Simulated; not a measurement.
Predicting a hybrid from its neighbours: C3H3BN2

The species is C3H3BN2 (9 atoms), meant as a singlet with charge 0. As SMILES, `CB(C#N)C#N`. Geometry: relaxed at PBE0-D4/def2-TZVP.

The vertical energy of the triplet above the singlet y, in eV, basis def2-SVP; a is the functional's share of exact exchange. Programs: an electronic-structure code.

```
functional  program     a  y (eV)
    revPBE  unnamed     0    3.98
    r2SCAN  unnamed     0    4.08
     B3LYP  unnamed   0.2    4.46
   r2SCAN0  unnamed  0.25    4.46
      PBE0  unnamed  0.25       ?
     BHLYP  unnamed   0.5    4.76
```

**Question.** Fit y = c + s·a to the known rows and predict PBE0.

**Answer.** 
1. Means of the 5 rows: a = 0.1900, y = 4.348.
2. Σ(Δa)² = 0.172, Σ(Δa·Δy) = 0.2564, so the slope is 0.2564/0.172 = 1.4907.
3. Intercept: 4.348 − (1.4907) × 0.1900 = 4.065. The largest residual of the fit is 0.097.
4. PBE0: 4.065 + (1.4907) × 0.25 = 4.44 eV.

The run gave 4.47 eV, so the prediction is off by -0.03 eV, within the largest residual. The rows mix families of semi-local functionals, which the line can't see.

Cost: 12 timed runs behind this (inputs of 9 atoms) took 3 to 25 s of wall time each (median 10 s), on one thread of AMD EPYC 9R45 (Zen 5) or Arm Neoverse V1. The hosts were shared, and the program was a development build.
